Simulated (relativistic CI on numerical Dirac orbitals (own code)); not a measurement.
# Judd-Ofelt analysis for Cm³⁺

Method of calculation: Dirac-Coulomb-Breit CI, separate exchange-only KLI orbitals for each configuration, a model potential for QED, valence Slater integrals scaled by 0.75 (own radial code, finite nucleus).

Configuration 5f⁷ alone, in intermediate coupling. Take Ω₂ = 0.76, Ω₄ = 2.04, Ω₆ = 4.41 (10⁻²⁰ cm²) and refractive index n = 2.05 as given. A_ED = 64π⁴e²ν³ n(n² + 2)²/[27h(2J + 1)] Σ Ω_λ |U^λ|², in Gaussian units with ν in cm⁻¹, and A_MD is n³ times the free-ion magnetic-dipole rate; a dash marks a rate that is forbidden or under 2 % of the level's free-ion decay.

Emitting level ⁶D°7/2 at 27049 cm⁻¹ (radiative decay alone: multiphonon quenching in a host is left out, and the level can lie too high or too low):

```tsv
To	ν (cm⁻¹)	U² squared	U⁴ squared	U⁶ squared	Free-ion A(M1) (s⁻¹)
⁸S°7/2	27049	0.0266	0.0056	0.0000	17.7
⁴D°7/2	11218	0.1522	0.0242	0.0114	1.12
⁶P°5/2	7776	0.0000	0.0985	0.0191	2.05
⁶I°7/2	6956	0.0094	0.0094	0.0001	-
⁶I°9/2	5728	0.0012	0.1096	0.0394	1.32
⁶P°3/2	5628	0.1546	0.0726	0.0000	-
⁶I°17/2	4254	0.0000	0.0000	0.0439	-
⁶I°11/2	3710	0.0315	0.0411	0.1936	-
⁶I°13/2	2837	0.0000	0.0000	0.3701	-
⁶I°15/2	2511	0.0000	0.1689	0.2996	-
⁶D°9/2	2121	0.0253	0.0440	0.0059	-
```

**Question.** Give the rates, branching ratios and the radiative lifetime.

**Answer.** The rates are:

```tsv
To	λ (nm)	A_ED (s⁻¹)	A_MD (s⁻¹)	β (%)
⁸S°7/2	370	495	153	52.2
⁴D°7/2	891	241	9.62	20.2
⁶P°5/2	1286	106	17.7	10.0
⁶I°7/2	1438	7.17	0	0.6
⁶I°9/2	1746	59.3	11.4	5.7
⁶P°3/2	1777	37.5	0	3.0
⁶I°17/2	2350	11.8	0	1.0
⁶I°11/2	2696	38.9	0	3.1
⁶I°13/2	3525	29.5	0	2.4
⁶I°15/2	3982	20.9	0	1.7
⁶D°9/2	4715	1.02	0	0.1
```

τ_rad = 8.07e-04 s. Computed level positions enter as ν³, so measured ones would change the rates. For the strongest line (370 nm) and an assumed effective width Δλ = 4.1 nm (300 cm⁻¹), the Füchtbauer-Ladenburg formula σ = λ⁴A/(8πcn²Δλ) gives a peak emission cross-section of 0.093 × 10⁻²⁰ cm².

Run time: the run behind this took 0.39 s of wall time on one thread (processor not recorded).
